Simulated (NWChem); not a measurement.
```
               SMILES    formula       geometry optimised at
-  ------------------  ---------  --------------------------
A       C(/C=C/C=C)#N      C5H5N  B3LYP/6-31G* (spherical d)
B      O=C/C=N/[SiH3]   C2H5NOSi  B3LYP/6-31G* (spherical d)
C     F/C([SiH3])=C/C    C3H7FSi               PBE0/def2-SVP
D  Cl[Si@H]1C[SiH2]O1  CH5ClOSi2               PBE0/def2-SVP
```

Question: Rank by dipole moment, lowest first, as NWChem gives it at B3LYP/def2-SVP. Flexible species stand in one conformer each, which need not be the lowest.

Answer: C (1.68 D), B (2.00 D), D (2.29 D), A (4.50 D)
